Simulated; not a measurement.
**Question.** Name a neutral molecule of C, N, O, Ti and H with size of the dipole moment (ωB97M-V/def2-TZVPP) between 1.45 and 1.75 D and HOMO–LUMO gap (ωB97M-V/def2-TZVPP) between 9.00 and 9.30 eV (PBE0-D4/def2-TZVP geometry).

**Answer.** `C[N](C)[Ti]1234([OH])([N](C)C)[C@H]5[C@@H]1[C@@H]2[C@@H]3[C@H]54` (1.47 D, 9.20 eV). Other molecules can fit too; these were computed, each in one conformer that needn't be the lowest.

Wall-clock time of a run on this molecule: PBE0-D4/def2-TZVP relaxation, 58 s. It ran on one NVIDIA H100 GPU, with 10 threads of AMD EPYC 7R13. Shared host; development build.
